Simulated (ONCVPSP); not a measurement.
**aluminium (Al): ONCV pseudisation with PBE, scalar-relativistic reference atom.**

ONCVPSP 4.0.1 input, shortened (lines: element, Z, core and valence counts, functional; n l f; lmax; l rc ep ncon nbas qcut; lloc lpopt rc5 dvloc0; l nproj debl; icmod fcfact rcfact), PBE, scalar-relativistic:

```
  Al 13.00    3    2        4      upf
    1    0    2.00
    2    0    2.00
    2    1    6.00
    3    0    2.00
    3    1    1.00
    2
    0    1.65    0.00    3    6    4.10
    1    2.40    0.00    4    9    3.00
    2    2.05    0.14    4    7    4.60
    4    5    1.05    0.00
    0    2    3.70
    1    2    4.00
    2    1    2.70
    2    0.45    1.20
```

(1) Estimate the cutoffs (Ha) at which the residual kinetic energy of the hardest occupied pseudo-wave falls to 1 and 0.1 mHa per electron.

(2) Does the potential have ghost states?

(3) Which valence shell sets the plane-wave cutoff?

(4) Tests: 3s2 3p0; 3s1 3p0; 3s2 3p0.5; 3s1 3p2. Which has the largest error in its energy relative to the reference configuration, and how large is it?

Results:

(1) 5.7 Ha and 7.5 Ha. The cutoffs count occupied waves only; projector 2 of the s channel, the hardest unoccupied one, needs 30 Ha at the loose tolerance.

(2) No bound ghost flagged; GHOST(+) flagged for s at 110.0 eV.

(3) 3s: 6 Ha for 1 mHa per electron, against 2 Ha for 3p.

(4) 3s1 3p0, with +34 meV (all-electron minus pseudo) on +24.99 eV.

Run time: the ONCVPSP run behind this took 2.2 s (wall time) on one thread (processor not recorded).
